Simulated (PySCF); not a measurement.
Bonding in Tc(SnMe3)(CO)5

Tc(SnMe3)(CO)5, C8H9O5SnTc (singlet state).
Structure used (PBE0-D3(BJ)/def2-SVP), in Å, numbered top down from 1:
```xyz
24
C8H9O5SnTc angstrom
Tc     0.009   -0.018   -1.845
Sn    -0.037    0.012    0.957
C      0.840    1.837    1.722
C     -2.045   -0.149    1.744
C      1.122   -1.634    1.751
H      0.835    1.819    2.822
H      0.275    2.717    1.380
H      1.880    1.932    1.377
H     -2.660    0.702    1.418
H     -2.522   -1.078    1.399
H     -2.010   -0.159    2.843
H      0.706   -2.597    1.421
H      2.165   -1.566    1.411
H      1.108   -1.602    2.851
C      0.090   -0.048   -3.793
O      0.140   -0.067   -4.935
C      1.965    0.042   -1.552
O      3.087    0.079   -1.343
C     -1.965   -0.069   -1.728
O     -3.102   -0.099   -1.630
C     -0.060    1.954   -1.683
O     -0.106    3.088   -1.560
C      0.052   -1.983   -1.616
O      0.075   -3.113   -1.452
```

Bond orders from the PBE0/pcSseg-1 (def2-TZVP on Sn, def2-TZVP on Tc) density (PySCF). Isolated species at its PBE0-D3(BJ)/def2-SVP geometry, gas phase. Atoms past krypton carry effective core potentials; spin–orbit coupling is left out.

Problem. Give the Mayer order of every bond between heavy atoms, beside its length.

Solution. 
```json
{"bond": "Tc1–Sn2", "length (Å)": "2.803", "Mayer order": "0.560"}
{"bond": "Tc1–C15", "length (Å)": "1.950", "Mayer order": "1.096"}
{"bond": "Tc1–C17", "length (Å)": "1.978", "Mayer order": "1.035"}
{"bond": "Tc1–C19", "length (Å)": "1.979", "Mayer order": "1.026"}
{"bond": "Tc1–C21", "length (Å)": "1.979", "Mayer order": "1.025"}
{"bond": "Tc1–C23", "length (Å)": "1.979", "Mayer order": "1.027"}
{"bond": "Sn2–C3", "length (Å)": "2.164", "Mayer order": "1.021"}
{"bond": "Sn2–C4", "length (Å)": "2.163", "Mayer order": "1.022"}
{"bond": "Sn2–C5", "length (Å)": "2.164", "Mayer order": "1.020"}
{"bond": "C15–O16", "length (Å)": "1.143", "Mayer order": "2.229"}
{"bond": "C17–O18", "length (Å)": "1.142", "Mayer order": "2.213"}
{"bond": "C19–O20", "length (Å)": "1.142", "Mayer order": "2.235"}
{"bond": "C21–O22", "length (Å)": "1.142", "Mayer order": "2.227"}
{"bond": "C23–O24", "length (Å)": "1.142", "Mayer order": "2.223"}
```

By pair of heavy elements: C–Tc: lowest Tc1–C21, Tc1–C19 and Tc1–C23 (1.025, 1.979 Å), highest Tc1–C15 (1.096, 1.950 Å). C–Sn: all 3 within 0.02 of one another (1.020 to 1.022). C–O: lowest C17–O18 (2.213, 1.142 Å), highest C19–O20 (2.235, 1.142 Å). Bonds named together lie within 0.004.

Problem. And the bonds to hydrogen?

Solution. C–H: 0.93 (9 bonds).

Problem. Sum the orders of all bonds at each heavy atom with more than one neighbour.

Solution. Tc1 5.769, Sn2 3.623, C3 3.812, C4 3.815, C5 3.811, C15 3.325, C17 3.248, C19 3.261, C21 3.252, C23 3.250. Orders between atoms that aren't bonded are not in these sums.

The Mayer order sums products of elements of PS (density times overlap matrix) between the two atoms' basis functions, so it depends on the basis set.

The PySCF run behind this (24 atoms in its input) took 2.3 min on 2 threads of Intel Xeon at 2.6 GHz, with a peak memory of 2.9 GiB. The host was shared with other jobs, which can slow a run.
